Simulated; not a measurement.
A set of 12 reactions (group exchange), with CCSD(T)/CBS values in kJ/mol:

| reaction | ΔE |
| --- | --- |
| `CNCS[SiH3]` + `C#CS` → `CNCC#CS` + `[SiH3]S` | -16.9 |
| `[SiH3][O][GaH2]` + `[AlH2][SiH2][SiH3]` → `[AlH2][SiH2][SiH2][GaH2]` + `O[SiH3]` | 57.4 |
| `C[Se]B(F)F` + `ClBCl` → `C[Se]B(Cl)Cl` + `FBF` | -19.4 |
| `OC[TeH]` + GeH₄ → `[GeH3][TeH]` + CH₃OH | -93.8 |
| `C=CCCO` + `[SiH3][SiH2][SiH3]` → `C=C[SiH]([SiH3])[SiH3]` + `CCO` | -27.4 |
| `COC([SiH3])=S` + `[NH2][AlH][OH]` → `[NH2][Al]([OH])[SiH3]` + `COC=S` | -21.7 |
| `BC=C` + `[InH3]` → `C=[CH][InH2]` + BH₃ | 39.1 |
| `[CH3][In]([CH3])[OH]` + `C#[C][GaH2]` → `[CH3][In]([OH])[GaH2]` + `C#CC` | -11.9 |
| `[SiH3]N[SiH2][SiH2]Cl` + `C[SiH2]C` → `C[SiH](C)[SiH2]Cl` + `[SiH3]N[SiH3]` | -4.3 |
| `OBO` + `Cc1ccsc1` → `OB(O)c1ccsc1` + CH₄ | -60.7 |
| `[F][Hf]([F])([Cl])[Br]` + `Fc1ccc[nH]1` → `[F][Hf]([F])([F])[Cl]` + `Brc1ccc[nH]1` | -50.3 |
| `[CH3][In]([CH3])[OH]` + `C=C(C)CC(C)(C)C` → `[CH3][In]([CH3])[C](C)(C)C` + `C=C(C)CO` | 138.0 |

Computed with an electronic-structure code on PBE0-D4/def2-TZVP structures; ΔE is electronic, products minus reactants. CCSD(T)/CBS is the MP2 limit (def2-TZVPP, def2-QZVPP) plus CCSD(T) − MP2 in def2-TZVPP, frozen cores. This one scheme is used for every species. Functionals use def2-TZVPP. B3LYP here is the variant with VWN-RPA as its local correlation; programs differ in this. def2 core potentials past Kr. For Br, Ga, Ge, Hf, In, Se, Te outer-core shells are correlated without core-valence functions, which leaves a few kJ/mol of doubt a bond. Scalar relativity is left out up to krypton. One conformer a species, not always the lowest.

Question: Give the mean, mean absolute and largest difference (level minus CCSD(T)/CBS, kJ/mol) for: PBE-D4, PBE0-D4, ωB97X-V, ωB97M-V, B2PLYP, PBE, r2SCAN, B3LYP, MP2/def2-TZVPP, SCS-MP2/def2-TZVPP, CCSD(T)/def2-TZVPP, MP2/def2-QZVPP, SCS-MP2/def2-QZVPP, HF/CBS(def2). (Best estimate.)

Answer: the program gave:
| level | mean | mean absolute | largest |
| --- | --- | --- | --- |
| PBE-D4 | -2.9 | 7.1 | -21.0 |
| PBE0-D4 | -2.7 | 7.0 | -18.8 |
| ωB97X-V | 1.1 | 3.9 | 7.5 |
| ωB97M-V | 1.4 | 3.3 | 9.2 |
| B2PLYP | -0.1 | 3.5 | 7.8 |
| PBE | -3.2 | 8.6 | -21.6 |
| r2SCAN | 0.1 | 4.6 | 13.5 |
| B3LYP | -1.2 | 7.0 | -16.8 |
| MP2/def2-TZVPP | -0.2 | 4.5 | -10.8 |
| SCS-MP2/def2-TZVPP | 0.7 | 4.0 | 14.5 |
| CCSD(T)/def2-TZVPP | 0.6 | 2.3 | 4.6 |
| MP2/def2-QZVPP | -0.4 | 4.7 | -12.1 |
| SCS-MP2/def2-QZVPP | 0.5 | 4.3 | 13.0 |
| HF/CBS(def2) | 2.1 | 12.0 | 26.6 |

The largest T1 diagnostic in the set is 0.017, for `COC([SiH3])=S` (customary mark 0.02).

CCSD(T)/CBS is a level of theory with its own doubt, and the functionals carry their triple-zeta basis error, so these figures describe this set and don't rank the functionals.

Wall times of runs on species here (4 to 24 atoms): PBE-D4/def2-TZVPP single point (47 runs), 0.3 to 6 s each on 2 to 4 threads, plus one NVIDIA H100 GPU for 5 of the runs; B97M-V/def2-TZVPP single point (40 runs), 1 to 15 s each on 2 to 4 threads, plus one NVIDIA H100 GPU for 2 of the runs; PBE0-D4/def2-TZVP relaxation (47 runs), 0.85 s to 3.2 min each on 2 to 4 threads, plus one NVIDIA H100 GPU for 6 of the runs; PBE0-D4/def2-TZVP vibrational analysis (38 runs), 1.7 s to 4 min each on 2 to 4 threads, plus one NVIDIA H100 GPU for one of the runs. They ran on various AMD EPYC, Arm Neoverse and Intel Xeon processors (where recorded). Some hosts and some GPUs were shared with other jobs. The program was a development build.
